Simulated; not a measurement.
Values are calculated unless marked as measured or tabulated.
All-electron atom: P3+ in [He] 2s2 2p4 3s2 4s2 (not the ground configuration). Level of theory: non-relativistic Kohn-Sham, PBE, spin-polarised, spherical densities, point nucleus; open shells are filled with parallel spins first (a radial shooting solver on a logarithmic mesh with Libxc functionals).

Radial electron density D(r) = 4 pi r^2 rho(r):

```
   r/bohr * D(r) (the largest magnitude, 17.1, reaches the edge; | marks zero)
 0.003336 |*
 0.003791 |*
 0.004309 |*
 0.004897 | *
 0.005521 | *
 0.006275 |  *
 0.007132 |   *
 0.008106 |    *
 0.009213 |     *
  0.01047 |      *
   0.0119 |        *
  0.01342 |          *
  0.01525 |            *
  0.01733 |               *
   0.0197 |                  *
  0.02239 |                      *
  0.02545 |                          *
  0.02892 |                               *
  0.03261 |                                   *
  0.03706 |                                        *
  0.04212 |                                            *
  0.04788 |                                                *
  0.05441 |                                                   *
  0.06185 |                                                     *
  0.07029 |                                                      *
  0.07925 |                                                     *
  0.09007 |                                                  *
   0.1024 |                                              *
   0.1164 |                                         *
   0.1322 |                                     *
   0.1503 |                                *
   0.1708 |                              *
   0.1926 |                             *
   0.2189 |                               *
   0.2488 |                                  *
   0.2828 |                                      *
   0.3214 |                                         *
   0.3653 |                                          *
   0.4151 |                                        *
   0.4681 |                                    *
    0.532 |                             *
   0.6046 |                     *
   0.6872 |               *
    0.781 |          *
   0.8877 |        *
    1.009 |       *
    1.138 |      *
    1.293 |      *
    1.469 |     *
     1.67 |   *
    1.898 |  *
    2.157 | *
    2.452 |  *
    2.765 |  *
    3.142 |  *
    3.571 | *
    4.059 | *
    4.613 |*
    5.243 *
    5.959 *
    6.719 *
    7.636 *
    8.679 *
```

D(r) has 3 maxima, at r = 0.0686, 0.359, 2.95 bohr, and minima at 0.187, 2.17 bohr, inside which lie 2.20, 10.10 electrons.

The calculation behind this took 0.08 s on one thread (processor not recorded).
